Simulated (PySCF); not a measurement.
# How methods differ on the ionisation energy of At(64+)

At(64+) [Ar] 3d3 [3d3/2^3, M_J = 3/2] → At(65+) [Ar] 3d2 [3d3/2^2, M_J = 2], as a difference of total energies. Calculation: PySCF 2.14, in an uncontracted even-tempered set (15 s from 21 bohr⁻², ratio 2.8; 13 p from 28 bohr⁻², ratio 2.8; 8 d from 28 bohr⁻², ratio 2.8; 3 f from 88 bohr⁻², ratio 3); the two-component X2C-1e Hamiltonian. Correlated levels: [Ne] frozen; the 78 highest virtual spinors dropped. "Screened" scales the spin-orbit matrix elements by Boettger's factors to mimic the two-electron term; Breit and QED terms are absent.

```
                    method  ionisation energy (eV)
           GHF (spin-free)                  7165.5
          GMP2 (spin-free)                  7165.3
 GHF (screened spin-orbit)                  7235.0
GMP2 (screened spin-orbit)                  7235.9
```

Breit and QED terms and the two-electron picture change are absent.

The spin-free rows relax to the high-spin LS determinant and lack the spin-orbit shift.

The labels give the starting determinants; with spin-orbit coupling the two ends relaxed to ⟨J²⟩ = 3.75, ⟨L²⟩ = 7.53, ⟨S²⟩ = 2.10 and ⟨J²⟩ = 6.00, ⟨L²⟩ = 10.10, ⟨S²⟩ = 1.57.

For comparison: 7230 ± 24 eV (theoretical estimate listed by NIST; NIST Atomic Spectra Database, ionization energies).
